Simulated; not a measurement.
Reaction (atomization): `F[SiH]1C[SiH2]O1` → C• + F• + 5 H• + O• + 2 Si•

Calculated with an electronic-structure code (gas phase, PBE0-D4/def2-TZVP geometries, no zero-point term in ΔE). CBS: MP2 limit from def2 TZ/QZ plus the TZ coupled-cluster correction, frozen cores. This one scheme is used for every species, atoms too. DFT in def2-TZVPP. No spin–orbit coupling; open shells (•) take unrestricted orbitals. Spin–orbit coupling would lower the free atoms: a little for C, F, O, Si.

```csv
species,PBE energy (Eh)
`F[SiH]1C[SiH2]O1`,-794.89861
C•,-37.79597
F•,-99.66912
H•,-0.49962
O•,-75.00967
Si•,-289.22289
```

Question: Work out ΔE.

Answer: ΔE = 5 × (-0.49962) + 2 × (-289.22289) + (-37.79597) + (-99.66912) + (-75.00967) − (-794.89861) = 1.47997 Eh = +3885.7 kJ/mol. CCSD(T)/CBS gives +3907.2 kJ/mol.

Largest T1 diagnostic among the species: 0.012.

The D4 term adds +37.6 kJ/mol with B3LYP and +19.4 kJ/mol with PBE0; it sums over pairs of atoms, weighted by their polarisabilities, and B3LYP, whose exchange is more repulsive, gets the larger term. In def2-TZVPP, CCSD(T) changes the Hartree–Fock value by +888.1 kJ/mol (the triples alone add +52.1 kJ/mol) and MP2 changes it by +973.6 kJ/mol; breaking electron pairs costs correlation energy, which Hartree–Fock lacks. From PBE to PBE0 (25 % exact exchange), in def2-TZVPP and without D4, ΔE moves by −48.5 kJ/mol: exact exchange takes away binding that semilocal exchange gives to molecules.

B3LYP here is the variant with VWN-RPA as its local correlation; programs differ in this.

For atomizations the MP2-based limit and the directly extrapolated one differ by several kJ/mol either way, and by 10 to 25 for some Ge, Se and Sn compounds, so smaller differences from it don't rank the levels.

Wall times of runs on species here (10 atoms): PBE0-D4/def2-TZVPP single point, 2.1 s; PBE0-D4/def2-TZVP relaxation, 19 s; CCSD(T)/def2-TZVPP single point, 92 s. They ran on 4 threads of Arm Neoverse V2. The hosts were shared, and the program was a development build.
